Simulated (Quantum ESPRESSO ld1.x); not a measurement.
Question: Coherent X-ray form factor from a spherical all-electron density. Calculated with ld1.x of Quantum ESPRESSO 7.5: scalar-relativistic Kohn-Sham, revPBE, spin-unpolarised, spherical densities, point nucleus.

sin(theta)/lambda (1/angstrom)  f0 (electrons)
0.05                                    64.894
0.1                                     64.577
0.15                                    64.055
0.2                                     63.338
0.25                                    62.437
0.3                                     61.368
0.4                                     58.796
0.5                                     55.777
0.6                                     52.471
0.8                                     45.588
1                                       39.060
1.25                                    32.078
1.5                                     26.563
2                                       19.246

The species is in the configuration that NIST lists as its ground one. Which atom or ion scatters so?

Answer: The californium ion Cf33+, [Kr] 4d10 4f14 5s2 5p3. Extrapolating in s^2 from the first two rows gives f0(0) = 65.0, near the electron count 65; among species with that count, the fall with angle is slower the higher Z, and the table is that of Z = 98; from so few rows the species is fixed only to a neighbour or two.

Run time: the run behind this took 0.76 s (wall time) on one thread of Intel Xeon at 2.6 GHz. The host was shared with other jobs.
